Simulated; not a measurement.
A short molecular-dynamics run on InMe2Cl (C₂H₆ClIn).

```yaml
crystal:
  periodic: [false, false, false]
  atoms:
    - {symbol: In, position_ang: [-0.238379, -0.405414, -0.000195]}
    - {symbol: C, position_ang: [1.883349, -0.744391, -0.004738]}
    - {symbol: H, position_ang: [2.324678, -0.356019, 0.925088]}
    - {symbol: H, position_ang: [2.349982, -0.225945, -0.855079]}
    - {symbol: H, position_ang: [2.077911, -1.822429, -0.078516]}
    - {symbol: C, position_ang: [-1.566142, 1.283861, 0.005430]}
    - {symbol: H, position_ang: [-1.447760, 1.853620, -0.928154]}
    - {symbol: H, position_ang: [-1.333929, 1.947874, 0.850843]}
    - {symbol: H, position_ang: [-2.602324, 0.930313, 0.087905]}
    - {symbol: Cl, position_ang: [-1.447396, -2.461479, -0.002563]}
basis:
  gaussian: {orbitals: def2-SVP}
hamiltonian: {xc: {name: r2SCAN}}
md: {timestep: 0.5 fs, n_steps: 30, ensemble: nve, temperature: 500, initial_velocities: maxwell_boltzmann, seed: 741}
scf: {omitted_lower_state_checks: [starts]}
```

```sh
$ dft run in.yaml --threads 2 --pin off --events-out ev --progress --plain --max-ram 4352MiB
```

| step | time (fs) | potential energy (eV) | kinetic (eV) | T (K) | conserved (eV) |
| --- | --- | --- | --- | --- | --- |
| 0 | 0.0 | -19863.9097 | 0.5170 | 500 | -19863.3927 |
| 1 | 0.5 | -19863.8984 | 0.5059 | 489 | -19863.3925 |
| 2 | 1.0 | -19863.8684 | 0.4765 | 461 | -19863.3919 |
| 3 | 1.5 | -19863.8283 | 0.4371 | 423 | -19863.3912 |
| 4 | 2.0 | -19863.7892 | 0.3986 | 385 | -19863.3906 |
| 5 | 2.5 | -19863.7605 | 0.3702 | 358 | -19863.3903 |
| 6 | 3.0 | -19863.7468 | 0.3564 | 345 | -19863.3905 |
| 7 | 3.5 | -19863.7463 | 0.3554 | 344 | -19863.3909 |
| 8 | 4.0 | -19863.7521 | 0.3606 | 349 | -19863.3914 |
| 9 | 4.5 | -19863.7556 | 0.3637 | 352 | -19863.3919 |
| 10 | 5.0 | -19863.7498 | 0.3577 | 346 | -19863.3921 |
| 11 | 5.5 | -19863.7311 | 0.3390 | 328 | -19863.3921 |
| 12 | 6.0 | -19863.7000 | 0.3082 | 298 | -19863.3918 |
| 13 | 6.5 | -19863.6607 | 0.2693 | 260 | -19863.3914 |
| 14 | 7.0 | -19863.6202 | 0.2293 | 222 | -19863.3909 |
| 15 | 7.5 | -19863.5867 | 0.1963 | 190 | -19863.3904 |
| 16 | 8.0 | -19863.5675 | 0.1773 | 171 | -19863.3902 |
| 17 | 8.5 | -19863.5663 | 0.1760 | 170 | -19863.3903 |
| 18 | 9.0 | -19863.5814 | 0.1907 | 184 | -19863.3907 |
| 19 | 9.5 | -19863.6060 | 0.2146 | 208 | -19863.3913 |
| 20 | 10.0 | -19863.6302 | 0.2383 | 230 | -19863.3919 |
| 21 | 10.5 | -19863.6446 | 0.2522 | 244 | -19863.3923 |
| 22 | 11.0 | -19863.6429 | 0.2505 | 242 | -19863.3924 |
| 23 | 11.5 | -19863.6247 | 0.2326 | 225 | -19863.3920 |
| 24 | 12.0 | -19863.5952 | 0.2038 | 197 | -19863.3914 |
| 25 | 12.5 | -19863.5639 | 0.1731 | 167 | -19863.3908 |
| 26 | 13.0 | -19863.5409 | 0.1506 | 146 | -19863.3903 |
| 27 | 13.5 | -19863.5335 | 0.1433 | 139 | -19863.3902 |
| 28 | 14.0 | -19863.5429 | 0.1524 | 147 | -19863.3905 |
| 29 | 14.5 | -19863.5647 | 0.1737 | 168 | -19863.3910 |
| 30 | 15.0 | -19863.5910 | 0.1994 | 193 | -19863.3915 |

Velocities are drawn at the set temperature; a run this short doesn't reach equilibrium.

In the def2 sets In takes a core potential; there is no spin–orbit coupling.

Frames (Å, forces in eV/Å):

```xyz
10
time=0.0 fs
In   -0.238   -0.405    0.000    0.028    0.048   -0.001
C     1.883   -0.744   -0.005    0.045   -0.028   -0.003
H     2.325   -0.356    0.925    0.009    0.008    0.014
H     2.350   -0.226   -0.855    0.009    0.011   -0.011
H     2.078   -1.822   -0.079    0.006   -0.021   -0.001
C    -1.566    1.284    0.005   -0.045    0.026    0.004
H    -1.448    1.854   -0.928    0.003    0.012   -0.014
H    -1.334    1.948    0.851    0.005    0.014    0.010
H    -2.602    0.930    0.088   -0.020   -0.005    0.001
Cl   -1.447   -2.461   -0.003   -0.039   -0.066    0.000
10
time=0.5 fs
In   -0.238   -0.406    0.000   -0.073    0.071    0.028
C     1.877   -0.744   -0.006    0.330    0.017    0.321
H     2.326   -0.343    0.931   -0.175   -0.186   -0.329
H     2.341   -0.216   -0.853    0.007   -0.037   -0.017
H     2.077   -1.826   -0.080   -0.008    0.171    0.015
C    -1.567    1.284    0.008    0.176   -0.238   -0.449
H    -1.428    1.847   -0.924    0.007    0.060   -0.103
H    -1.329    1.942    0.837    0.059    0.316    0.456
H    -2.599    0.941    0.066   -0.274   -0.087    0.083
Cl   -1.447   -2.461   -0.002   -0.049   -0.087   -0.004
10
time=1.0 fs
In   -0.238   -0.407    0.000   -0.175    0.093    0.058
C     1.870   -0.743   -0.007    0.594    0.062    0.589
H     2.328   -0.330    0.936   -0.336   -0.359   -0.617
H     2.332   -0.207   -0.851    0.004   -0.086   -0.021
H     2.077   -1.829   -0.081   -0.022    0.344    0.028
C    -1.568    1.285    0.011    0.367   -0.504   -0.898
H    -1.407    1.841   -0.920    0.010    0.098   -0.175
H    -1.323    1.937    0.824    0.117    0.616    0.892
H    -2.597    0.951    0.045   -0.500   -0.154    0.152
Cl   -1.446   -2.460   -0.002   -0.059   -0.109   -0.008
10
time=1.5 fs
In   -0.237   -0.407    0.000   -0.278    0.113    0.089
C     1.864   -0.742   -0.008    0.826    0.108    0.790
H     2.328   -0.318    0.939   -0.465   -0.505   -0.837
H     2.323   -0.197   -0.849    0.001   -0.135   -0.023
H     2.076   -1.832   -0.083   -0.033    0.487    0.037
C    -1.568    1.285    0.014    0.517   -0.739   -1.296
H    -1.387    1.835   -0.916    0.010    0.124   -0.224
H    -1.318    1.933    0.813    0.163    0.875    1.266
H    -2.596    0.962    0.024   -0.671   -0.198    0.210
Cl   -1.445   -2.459   -0.002   -0.070   -0.130   -0.012
10
time=2.5 fs
In   -0.237   -0.408    0.000   -0.482    0.149    0.150
C     1.852   -0.741   -0.009    1.172    0.216    0.985
H     2.326   -0.298    0.940   -0.616   -0.696   -1.055
H     2.305   -0.179   -0.845   -0.006   -0.227   -0.028
H     2.075   -1.833   -0.085   -0.043    0.653    0.045
C    -1.570    1.286    0.019    0.695   -0.963   -1.756
H    -1.347    1.823   -0.910   -0.010    0.138   -0.244
H    -1.305    1.932    0.801    0.155    1.102    1.623
H    -2.599    0.980   -0.016   -0.773   -0.200    0.300
Cl   -1.443   -2.457   -0.002   -0.091   -0.173   -0.020
10
time=3.0 fs
In   -0.236   -0.409    0.000   -0.581    0.163    0.180
C     1.846   -0.740   -0.010    1.279    0.280    0.983
H     2.323   -0.290    0.936   -0.636   -0.737   -1.053
H     2.296   -0.171   -0.844   -0.008   -0.268   -0.034
H     2.074   -1.832   -0.086   -0.040    0.668    0.042
C    -1.570    1.286    0.020    0.737   -0.906   -1.771
H    -1.326    1.818   -0.908   -0.033    0.130   -0.216
H    -1.298    1.936    0.801    0.077    1.023    1.553
H    -2.603    0.989   -0.036   -0.693   -0.159    0.341
Cl   -1.442   -2.456   -0.002   -0.102   -0.194   -0.024
10
time=3.5 fs
In   -0.236   -0.409    0.000   -0.678    0.175    0.209
C     1.840   -0.739   -0.010    1.339    0.347    0.918
H     2.318   -0.284    0.930   -0.618   -0.739   -0.978
H     2.287   -0.164   -0.842   -0.009   -0.302   -0.045
H     2.073   -1.828   -0.087   -0.030    0.635    0.035
C    -1.570    1.285    0.022    0.758   -0.740   -1.658
H    -1.306    1.813   -0.907   -0.066    0.114   -0.166
H    -1.291    1.942    0.805   -0.047    0.825    1.331
H    -2.609    0.997   -0.054   -0.536   -0.100    0.382
Cl   -1.442   -2.456   -0.002   -0.113   -0.215   -0.028
10
time=4.5 fs
In   -0.236   -0.410    0.000   -0.862    0.192    0.266
C     1.830   -0.738   -0.010    1.312    0.476    0.605
H     2.304   -0.278    0.912   -0.467   -0.626   -0.616
H     2.269   -0.151   -0.839   -0.003   -0.348   -0.082
H     2.071   -1.818   -0.089    0.009    0.437    0.010
C    -1.570    1.284    0.024    0.757   -0.205   -1.210
H    -1.266    1.804   -0.905   -0.156    0.072   -0.021
H    -1.278    1.959    0.821   -0.374    0.216    0.614
H    -2.624    1.013   -0.088   -0.081    0.044    0.469
Cl   -1.440   -2.454   -0.001   -0.135   -0.257   -0.036
10
time=5.0 fs
In   -0.235   -0.411    0.000   -0.949    0.198    0.294
C     1.826   -0.737   -0.010    1.225    0.523    0.362
H     2.295   -0.277    0.900   -0.335   -0.509   -0.334
H     2.260   -0.146   -0.838    0.006   -0.358   -0.109
H     2.070   -1.810   -0.090    0.037    0.283   -0.007
C    -1.570    1.284    0.024    0.740    0.089   -0.960
H    -1.247    1.800   -0.904   -0.210    0.052    0.060
H    -1.272    1.969    0.831   -0.537   -0.112    0.221
H    -2.632    1.021   -0.103    0.169    0.111    0.512
Cl   -1.439   -2.453   -0.001   -0.146   -0.277   -0.039
10
time=5.5 fs
In   -0.235   -0.411    0.000   -1.033    0.203    0.320
C     1.821   -0.735   -0.010    1.096    0.549    0.070
H     2.285   -0.277    0.887   -0.170   -0.357    0.004
H     2.250   -0.141   -0.837    0.018   -0.359   -0.140
H     2.070   -1.803   -0.090    0.069    0.106   -0.026
C    -1.569    1.283    0.025    0.719    0.362   -0.733
H    -1.228    1.796   -0.903   -0.267    0.036    0.138
H    -1.268    1.978    0.842   -0.678   -0.410   -0.142
H    -2.640    1.030   -0.117    0.404    0.167    0.552
Cl   -1.438   -2.453   -0.001   -0.157   -0.297   -0.043
10
time=6.5 fs
In   -0.235   -0.412    0.000   -1.195    0.211    0.370
C     1.813   -0.733   -0.009    0.761    0.522   -0.596
H     2.265   -0.280    0.863    0.217    0.020    0.769
H     2.232   -0.135   -0.836    0.055   -0.332   -0.210
H     2.068   -1.787   -0.092    0.135   -0.267   -0.063
C    -1.568    1.283    0.025    0.680    0.782   -0.393
H    -1.192    1.788   -0.900   -0.374    0.027    0.261
H    -1.264    1.994    0.863   -0.864   -0.854   -0.695
H    -2.652    1.048   -0.141    0.765    0.228    0.607
Cl   -1.437   -2.451   -0.001   -0.180   -0.336   -0.049
10
time=7.0 fs
In   -0.235   -0.413    0.000   -1.273    0.214    0.393
C     1.809   -0.731   -0.009    0.597    0.474   -0.908
H     2.256   -0.282    0.853    0.404    0.207    1.127
H     2.224   -0.133   -0.836    0.080   -0.307   -0.244
H     2.068   -1.779   -0.093    0.162   -0.429   -0.079
C    -1.567    1.282    0.025    0.671    0.915   -0.283
H    -1.176    1.784   -0.898   -0.419    0.035    0.297
H    -1.266    1.999    0.871   -0.904   -0.986   -0.869
H    -2.656    1.057   -0.151    0.872    0.232    0.617
Cl   -1.436   -2.451   -0.001   -0.190   -0.355   -0.052
10
time=7.5 fs
In   -0.235   -0.413    0.000   -1.350    0.218    0.415
C     1.805   -0.730   -0.009    0.474    0.414   -1.151
H     2.247   -0.283    0.846    0.557    0.362    1.407
H     2.215   -0.132   -0.837    0.107   -0.274   -0.275
H     2.068   -1.773   -0.095    0.180   -0.554   -0.089
C    -1.566    1.282    0.025    0.675    0.995   -0.207
H    -1.160    1.780   -0.894   -0.454    0.054    0.312
H    -1.269    2.001    0.877   -0.909   -1.059   -0.972
H    -2.657    1.068   -0.160    0.922    0.217    0.614
Cl   -1.436   -2.450   -0.001   -0.201   -0.373   -0.054
10
time=8.0 fs
In   -0.234   -0.414    0.000   -1.427    0.222    0.435
C     1.802   -0.728   -0.009    0.417    0.355   -1.287
H     2.240   -0.283    0.843    0.651    0.460    1.567
H     2.207   -0.132   -0.839    0.138   -0.237   -0.299
H     2.069   -1.768   -0.096    0.186   -0.628   -0.092
C    -1.565    1.283    0.025    0.693    1.022   -0.165
H    -1.146    1.776   -0.891   -0.478    0.083    0.306
H    -1.275    2.001    0.880   -0.881   -1.071   -1.003
H    -2.656    1.079   -0.167    0.913    0.186    0.595
Cl   -1.435   -2.449   -0.001   -0.212   -0.392   -0.057
10
time=9.0 fs
In   -0.234   -0.415    0.000   -1.578    0.233    0.471
C     1.794   -0.724   -0.010    0.559    0.276   -1.157
H     2.230   -0.280    0.846    0.623    0.436    1.432
H     2.191   -0.133   -0.844    0.201   -0.156   -0.317
H     2.072   -1.763   -0.100    0.155   -0.601   -0.077
C    -1.562    1.284    0.025    0.776    0.910   -0.181
H    -1.120    1.770   -0.881   -0.488    0.169    0.232
H    -1.292    1.994    0.880   -0.734   -0.917   -0.850
H    -2.648    1.101   -0.176    0.718    0.078    0.508
Cl   -1.433   -2.448    0.000   -0.232   -0.427   -0.060
10
time=9.5 fs
In   -0.234   -0.415    0.000   -1.651    0.240    0.487
C     1.791   -0.723   -0.011    0.750    0.255   -0.912
H     2.228   -0.277    0.854    0.511    0.322    1.154
H     2.184   -0.134   -0.848    0.230   -0.118   -0.308
H     2.074   -1.763   -0.102    0.118   -0.504   -0.058
C    -1.561    1.284    0.024    0.837    0.770   -0.246
H    -1.109    1.767   -0.875   -0.474    0.224    0.168
H    -1.304    1.987    0.877   -0.618   -0.752   -0.663
H    -2.641    1.113   -0.179    0.539    0.006    0.441
Cl   -1.433   -2.448    0.000   -0.242   -0.443   -0.061
10
time=10.0 fs
In   -0.234   -0.416    0.000   -1.722    0.249    0.501
C     1.788   -0.721   -0.013    0.994    0.238   -0.597
H     2.227   -0.273    0.864    0.358    0.168    0.786
H     2.177   -0.135   -0.852    0.257   -0.084   -0.285
H     2.076   -1.764   -0.104    0.070   -0.366   -0.034
C    -1.559    1.285    0.024    0.907    0.575   -0.355
H    -1.099    1.765   -0.869   -0.448    0.286    0.091
H    -1.317    1.978    0.873   -0.479   -0.531   -0.403
H    -2.633    1.125   -0.181    0.316   -0.075    0.358
Cl   -1.432   -2.447    0.000   -0.252   -0.460   -0.062
10
time=11.0 fs
In   -0.235   -0.417    0.001   -1.850    0.268    0.523
C     1.782   -0.717   -0.015    1.533    0.188    0.067
H     2.226   -0.264    0.888    0.022   -0.170   -0.034
H     2.166   -0.138   -0.863    0.294   -0.035   -0.194
H     2.080   -1.767   -0.109   -0.044   -0.028    0.023
C    -1.555    1.287    0.023    1.049    0.050   -0.696
H    -1.083    1.762   -0.856   -0.370    0.419   -0.081
H    -1.346    1.956    0.861   -0.159    0.043    0.294
H    -2.616    1.148   -0.183   -0.205   -0.245    0.162
Cl   -1.431   -2.446    0.000   -0.270   -0.491   -0.062
10
time=11.5 fs
In   -0.235   -0.417    0.001   -1.903    0.279    0.530
C     1.779   -0.715   -0.017    1.780    0.151    0.344
H     2.226   -0.260    0.901   -0.123   -0.314   -0.408
H     2.161   -0.140   -0.869    0.303   -0.021   -0.130
H     2.083   -1.770   -0.111   -0.102    0.140    0.051
C    -1.553    1.288    0.023    1.103   -0.241   -0.902
H    -1.076    1.763   -0.850   -0.325    0.485   -0.165
H    -1.361    1.946    0.856    0.002    0.353    0.683
H    -2.607    1.159   -0.183   -0.459   -0.326    0.058
Cl   -1.430   -2.446    0.000   -0.279   -0.505   -0.062
10
time=12.0 fs
In   -0.235   -0.418    0.001   -1.947    0.289    0.535
C     1.777   -0.713   -0.018    1.993    0.108    0.557
H     2.226   -0.257    0.913   -0.239   -0.428   -0.725
H     2.157   -0.141   -0.876    0.306   -0.014   -0.055
H     2.085   -1.772   -0.113   -0.154    0.289    0.078
C    -1.550    1.290    0.022    1.133   -0.507   -1.093
H    -1.069    1.764   -0.844   -0.279    0.547   -0.237
H    -1.376    1.936    0.852    0.146    0.634    1.042
H    -2.600    1.169   -0.183   -0.673   -0.399   -0.041
Cl   -1.430   -2.445    0.000   -0.287   -0.519   -0.061
10
time=13.0 fs
In   -0.235   -0.418    0.001   -2.001    0.306    0.533
C     1.774   -0.708   -0.020    2.277    0.028    0.773
H     2.224   -0.254    0.930   -0.367   -0.548   -1.145
H     2.152   -0.145   -0.889    0.295   -0.015    0.108
H     2.088   -1.773   -0.117   -0.231    0.488    0.118
C    -1.545    1.291    0.020    1.080   -0.810   -1.266
H    -1.059    1.771   -0.834   -0.204    0.646   -0.328
H    -1.405    1.921    0.853    0.342    0.954    1.462
H    -2.590    1.185   -0.183   -0.890   -0.506   -0.197
Cl   -1.429   -2.445    0.000   -0.302   -0.543   -0.059
10
time=13.5 fs
In   -0.236   -0.419    0.001   -2.009    0.312    0.525
C     1.773   -0.706   -0.021    2.341   -0.003    0.779
H     2.221   -0.254    0.935   -0.377   -0.553   -1.240
H     2.150   -0.147   -0.896    0.284   -0.017    0.188
H     2.088   -1.772   -0.119   -0.252    0.526    0.130
C    -1.541    1.292    0.019    0.978   -0.789   -1.187
H    -1.055    1.777   -0.830   -0.181    0.674   -0.337
H    -1.419    1.917    0.859    0.388    0.940    1.442
H    -2.589    1.192   -0.184   -0.862   -0.536   -0.244
Cl   -1.428   -2.445    0.000   -0.309   -0.554   -0.057
10
time=14.0 fs
In   -0.236   -0.419    0.002   -2.004    0.317    0.514
C     1.773   -0.704   -0.022    2.348   -0.026    0.721
H     2.218   -0.256    0.937   -0.354   -0.523   -1.257
H     2.149   -0.149   -0.902    0.271   -0.019    0.262
H     2.088   -1.770   -0.120   -0.259    0.519    0.136
C    -1.538    1.293    0.017    0.823   -0.648   -0.994
H    -1.051    1.784   -0.827   -0.171    0.686   -0.319
H    -1.431    1.915    0.868    0.406    0.807    1.260
H    -2.589    1.197   -0.185   -0.744   -0.550   -0.268
Cl   -1.428   -2.444    0.000   -0.316   -0.564   -0.054
10
time=15.0 fs
In   -0.237   -0.420    0.002   -1.954    0.325    0.477
C     1.774   -0.700   -0.023    2.191   -0.056    0.428
H     2.209   -0.263    0.932   -0.204   -0.360   -1.053
H     2.149   -0.153   -0.911    0.247   -0.011    0.372
H     2.086   -1.762   -0.121   -0.234    0.376    0.130
C    -1.531    1.293    0.013    0.381   -0.112   -0.393
H    -1.044    1.804   -0.823   -0.193    0.648   -0.203
H    -1.453    1.916    0.895    0.401    0.311    0.548
H    -2.595    1.204   -0.190   -0.305   -0.540   -0.256
Cl   -1.427   -2.444    0.000   -0.329   -0.581   -0.048
```

Hardware: 2 threads of Arm Neoverse V1 on a shared host. Wall time 2.1 min.
